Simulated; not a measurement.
Basis-set extrapolation for C2H8BFSi (`CC([SiH3])BF`) (PBE0-D4/def2-TZVP geometry, frozen core). Multiplicity 1, RHF reference.

```
                      def2-TZVPP   def2-QZVPP
                 HF  -493.601315  -493.619781
    MP2 correlation    -0.828270    -0.889831
CCSD(T) correlation    -0.911762      not run
```

Energies in hartree. Use E(X) = E(∞) + A·exp(−7.88·√X) for Hartree–Fock and E(X) = E(∞) + B·X^(−2.97) for correlation, with X = 3 and 4, and add CCSD(T) minus MP2 of the smaller set to the MP2 limit.

Q: What is the CCSD(T) energy at the basis-set limit?

A: HF limit: -493.619781 + (-0.018466) × 0.13774 = -493.62232. MP2 limit: -0.889831 + (-0.061561) × 0.74074 = -0.93543. Higher-order term: -0.911762 − (-0.828270) = -0.08349. Total: -494.64124 hartree, 336.5 kJ/mol below CCSD(T)/def2-TZVPP.

Wall-clock times of runs on this molecule (13 atoms): PBE0-D4/def2-TZVPP single point, 3.2 s; PBE0-D4/def2-TZVP vibrational analysis, 2.5 min. They ran on 4 threads of Intel Xeon 6975P-C. The hosts were shared with other jobs. The program was a development build.
